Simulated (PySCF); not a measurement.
NICS in rings of unrelated molecules.

NICS is the negative of the GIAO shielding at a point without a nucleus: at the ring centre (0) and 1 Å above and below it (1); zz is the component along the ring normal. Level: GIAO PBE0/pcSseg-1 (PySCF, non-relativistic, gas phase) on the GFN2-xTB geometries, one conformer each. Atom numbers follow the mapped SMILES.

Question: Order these rings by mean NICS(1)zz, lowest (most negative) first (ppm).
A. ring C6–C7–C8–C9–C11–C12 in `[CH:1]#[C:2][P@@:3](=[O:4])([OH:5])[c:6]1[cH:7][cH:8][c:9]([Cl:10])[cH:11][cH:12]1`
B. ring C2–C3–C4–C5–S6 in `[NH2:1][c:2]1[cH:3][cH:4][cH:5][s:6]1`
C. ring C3–C4–C5–P6–C9 in `[CH3:1][O:2][C:3]1=[CH:4][CH2:5][P@@:6]([CH3:7])(=[S:8])[CH2:9]1`
D. ring C3–C4–C5–S6–C7 in `[NH2:1][PH2+:2][c:3]1[cH:4][cH:5][s:6][cH:7]1` (charge +1)
E. ring Si4–C5–C6–O7–C8 in `[CH3:1][O:2][CH2:3][Si@H:4]1[CH2:5][CH2:6][O:7][CH2:8]1`
F. ring Si3–O4–C5–C6–C7–O8 in `[CH3:1][CH2:2][SiH:3]1[O:4][CH2:5][CH2:6][CH2:7][O:8]1`
G. ring C4–C5–C6 in `[CH3:1][C@H:2]([F:3])[CH:4]1[CH2:5][CH2:6]1`

Answer: D (-27.9), A (-26.6), G (-22.5), B (-21.4), E (-4.8), C (-1.2), F (2.8).

```csv
SMILES,ring,NICS(0),NICS(1),NICS(1)zz,HOMA,rms pucker (Å),ring atoms with four or more neighbours
N[PH2+]c1ccsc1,5-membered ring with S; formal bonds all aromatic,-12.2,-11.6,-27.9,0.83,0.00,0
C#C[P@@](=O)(O)c1ccc(Cl)cc1,6-membered carbocycle; formal bonds all aromatic,-9.0,-11.1,-26.6,1.00,0.00,0
C[C@H](F)C1CC1,3-membered carbocycle; formal bonds all single,-43.4,-8.7,-22.5,–,0.00,3
Nc1cccs1,5-membered ring with S; formal bonds all aromatic,-11.7,-9.5,-21.4,0.74,0.00,0
COC[Si@H]1CCOC1,5-membered ring with O and Si; formal bonds all single,-6.2,-3.9,-4.8,–,0.18,4
COC1=CC[P@@](C)(=S)C1,"5-membered ring with P; formal bonds 1 double, 4 single",-4.6,-3.3,-1.2,–,0.13,3
CC[SiH]1OCCCO1,6-membered ring with 2 O and Si; formal bonds all single,-1.6,-1.0,2.8,–,0.20,4
```

NICS(0) gives another order. The isotropic NICS(1) gives another order. HOMA uses Krygowski's 1993 parameters; it is left out where a ring has a four-coordinate atom, a triple bond, no multiple bond or a kind of bond without parameters. NICS(1) and NICS(1)zz are means over the two faces.

Cost: 7 timed runs behind this (PBE0/pcSseg-1 NMR shielding; inputs of 11 to 20 atoms) took 9.2 s to 3.1 min of wall time each (median 62 s), on one thread of various Arm Neoverse and Intel Xeon processors (where recorded). Some hosts were shared with other jobs, which can slow a run.
